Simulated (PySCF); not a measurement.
Harmonic spectrum computed at PBE0 in the def2-TZVP basis family (core potentials from Rb on, PySCF, no spin–orbit coupling):

```csv
ω (cm⁻¹),"IR (km/mol, summed over degenerate members)",degeneracy
500,92.6,1
605,34.1,2
1871,253,2
1900,15.2,1
```

Question: Which molecule gave it? In each, all ligands are bound to the one heavy central atom.
A. HfH₃⁺ (singlet)
B. ZrH₃⁺ (singlet)
C. WH₃⁺ (triplet)
D. ReH₃⁺ (quartet)
E. ThH₃⁺ (singlet)

Answer: A. It has C3v symmetry with Hf–H 1.787 Å (×3).

Timing: 5 timed runs behind this took 4.2 to 64 s of wall time each (median 60 s), on 2 to 4 threads of Arm Neoverse N1 or Intel Xeon Platinum 8488C (Sapphire Rapids), where recorded. Some shared hosts.
